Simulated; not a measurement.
Program: an electronic-structure code.

The input (input.yaml):

```yaml
crystal:
  lattice:
    - [5.374012, 0.0, 0.0]
    - [2.687006, 4.654031, 0.0]
    - [0.0, 0.0, 17.387862]
  atoms:
    - { symbol: Rh, position: [0.1666667, 0.1666667, 0.0575114] }
    - { symbol: Rh, position: [0.6666667, 0.1666667, 0.0575114] }
    - { symbol: Rh, position: [0.1666667, 0.6666667, 0.0575114] }
    - { symbol: Rh, position: [0.6666667, 0.6666667, 0.0575114] }
    - { symbol: Rh, position: [-0.16665471, 0.33333744, 0.17801047] }
    - { symbol: Rh, position: [0.33384996, 0.33232759, 0.17821096] }
    - { symbol: Rh, position: [-0.16766501, 0.83384146, 0.17821098] }
    - { symbol: Rh, position: [0.33385001, 0.83384055, 0.17821118] }
    - { symbol: Rh, position: [0.0072318, -0.01443584, 0.30135862] }
    - { symbol: Rh, position: [0.50001123, 1.17e-06, 0.29818906] }
    - { symbol: Rh, position: [0.00723922, 0.50722647, 0.30135752] }
    - { symbol: Rh, position: [0.48558448, 0.5072156, 0.30135897] }
    - { symbol: B, position: [0.83336215, 0.3333379, 0.36424723] }
basis:
  ecutwfc: 420.0
kpoints:
  mp_grid: { grid: [4, 4, 1] }
hamiltonian:
  xc: lda
scf:
  occupations: { method: gaussian, width: 0.15 }
  lower_state_search: "off"
  max_iter: 63
neb:
  images: 7
  f_tol: 0.05
  initial_path: linear
  max_iterations: 8
  constraints: [{ sites: [0, 1, 2, 3] }]
  final_atoms:
    - { symbol: Rh, position: [0.1666667, 0.1666667, 0.0575114] }
    - { symbol: Rh, position: [0.6666667, 0.1666667, 0.0575114] }
    - { symbol: Rh, position: [0.1666667, 0.6666667, 0.0575114] }
    - { symbol: Rh, position: [0.6666667, 0.6666667, 0.0575114] }
    - { symbol: Rh, position: [-0.16615008, 0.33232759, 0.17821096] }
    - { symbol: Rh, position: [0.33334525, 0.33333744, 0.17801047] }
    - { symbol: Rh, position: [-0.16615003, 0.83384055, 0.17821118] }
    - { symbol: Rh, position: [0.33233495, 0.83384146, 0.17821098] }
    - { symbol: Rh, position: [1.119e-05, 1.17e-06, 0.29818906] }
    - { symbol: Rh, position: [0.50723176, -0.01443584, 0.30135862] }
    - { symbol: Rh, position: [-0.01441556, 0.5072156, 0.30135897] }
    - { symbol: Rh, position: [0.50723918, 0.50722647, 0.30135752] }
    - { symbol: B, position: [1.33336211, 0.3333379, 0.36424723] }
  order_check: true
  optimiser: quickmin
```

Launched with:

```bash
$ dft run input.yaml --threads 4 --pin off --max-ram 10240MiB --backend cpu --events-out ev --progress --plain --runs-dir out
```

Task: What does the program answer?

Result: The input was rejected before any iteration.

```
Error: YAML parse error: error: line 51 column 14: unknown variant `quickmin`, expected one of quadratic_models, fire, lbfgs
  --> <input>:51:14
   |
49 |     - { symbol: B, position: [1.33336211, 0.3333379, 0.36424723] }
50 |   order_check: true
51 |   optimiser: quickmin
   |              ^ unknown variant `quickmin`, expected one of quadratic_models, fire, lbfgs
52 | checkpoint: { write: ck, compress: false, write_wavefunctions: false, write_ev…
```

The LDA path search behind this (13 atoms in its input) lasted 0.02 s of wall time on 4 threads of Intel Xeon Platinum 8488C (Sapphire Rapids). The host was shared, so the time is rough. The program was a development build.
